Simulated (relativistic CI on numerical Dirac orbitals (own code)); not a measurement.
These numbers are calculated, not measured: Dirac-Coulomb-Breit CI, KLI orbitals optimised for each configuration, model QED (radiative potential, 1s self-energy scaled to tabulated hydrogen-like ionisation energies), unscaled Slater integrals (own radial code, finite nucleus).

The strongest absorption lines from the ground level of an ion, among the configurations computed and to levels below about 477 eV (vacuum wavelength in nm, gf): 3.4579 (1.9), 4.5588 (6.9), 4.6026 (2.9), 4.8495 (2.8), 6.3062 (5.1), 6.4567 (3.6), 7.4110 (3.5), 7.5899 (2.2).

(1) Which ion is it?
A. Md34+
B. Md32+
C. Bh38+
D. Cf29+

Answers

(1) B. Md32+ has 69 electrons and the ground level 5s2.5p6.5d 2D_3/2; the strongest line goes to 5s2.5p5.5d2 2D°_3/2. The pattern of lines fixes the number of electrons, and along that sequence the line energies rise steadily with the charge (about as its square where n changes within one kind of shell, about linearly where n is kept but much faster in heavy ions where fine structure, which grows about as Z⁴, sets the gap, and irregularly where shells cross), which fixes Z. Configurations outside the model, such as inner-shell arrays, can give stronger lines. At this charge energies of transitions that change n are usually good to better than 1 %, and those within a shell (Δn = 0) to a few per cent.

LS names give the leading component of a level, which can be under half, so a name can repeat, a term be missing and a line seem to break the LS rules.

The calculation behind this took 3 s (wall time) on one thread of Arm Neoverse N1. The host was shared, so the time is rough.
